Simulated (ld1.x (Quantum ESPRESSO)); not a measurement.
**Logarithmic derivatives: Pd, ultrasoft**

ld1.x (Quantum ESPRESSO) 7.5 input, shortened:

```
&input
   title='Pd', zed=46., rel=0, dft='PZ', iswitch=3,
   config='[Kr] 4d10 5s0'
 /
 &inputp
   pseudotype=3, tm=.true., lloc=-1, rcloc=1.95,
   nlcc=.false.
 /
6
5S  1  0   0.00   0.00  1.70  2.10  0.0
5S  1  0   0.00   4.55  1.70  2.10  0.0
4P  2  1   6.00   0.00  1.20  1.60  0.0
4P  2  1   0.00  -1.80  1.20  1.60  0.0
4D  3  2  10.00   0.00  1.45  1.90  0.0
4D  3  2   0.00   2.65  1.45  1.90  0.0
 &test
   configts(1)='4p6 4d10 5s0'
 /
```

The phase is arctan(r·u′/u) with u = r·R(r), unwrapped; energies in Ry, scanned from -6 to 5 Ry. A pole is an energy at which the radial function vanishes at the test radius. The pseudo phase is shifted by a multiple of π to meet the all-electron one at the reference energy, and phase errors are pseudo minus all-electron; the curves can meet again beyond the range given. Levels narrower than the energy grid can be missing from the lists of poles.

For each channel, where are the poles, and over which energies does the pseudopotential scatter like the atom?

```tsv
channel	radius (bohr)	reference energy (Ry)	poles, all-electron	poles, pseudo	unbroken range about the reference energy with phases within 0.05 rad	phase error 1 Ry above the reference energy (rad)
s	2.29	-0.23	-5.73, 4.08	4.07	-5.4 to 0.6	-0.076
p	2.29	-3.63	-3.52	-3.52	the whole range	-0.000
d	2.29	-0.32	0.21	0.28	-0.6 to 0.8	+0.042
```

A Bessel basis up to 400 Ry misses an occupied level by 0.28 Ry, so cutoffs and ghosts were not judged. Its overlap operator is not positive definite in a basis up to 400 Ry (lowest eigenvalue s -0.93), so the file is unfit for use: the generalised eigenproblem breaks down once the basis is large enough, and its test numbers describe a broken file.

Phases in the d channel:

| E (Ry) | all-electron | pseudo |
| --- | --- | --- |
| -6.00 | 1.394 | 1.397 |
| -5.48 | 1.386 | 1.390 |
| -4.96 | 1.376 | 1.381 |
| -4.44 | 1.365 | 1.371 |
| -3.92 | 1.351 | 1.358 |
| -3.40 | 1.334 | 1.343 |
| -2.88 | 1.311 | 1.322 |
| -2.36 | 1.279 | 1.293 |
| -1.84 | 1.227 | 1.246 |
| -1.32 | 1.124 | 1.151 |
| -0.80 | 0.760 | 0.806 |
| -0.28 | -1.092 | -1.091 |
| 0.24 | -1.582 | -1.558 |
| 0.76 | -1.720 | -1.675 |
| 1.28 | -1.813 | -1.738 |
| 1.80 | -1.910 | -1.788 |
| 2.32 | -2.050 | -1.838 |
| 2.84 | -2.311 | -1.888 |
| 3.36 | -2.897 | -1.954 |
| 3.88 | -3.737 | -2.045 |
| 4.40 | -4.194 | -2.178 |
| 4.92 | -4.398 | -2.394 |

The calculation behind this took 3.3 s on one thread (processor not recorded).
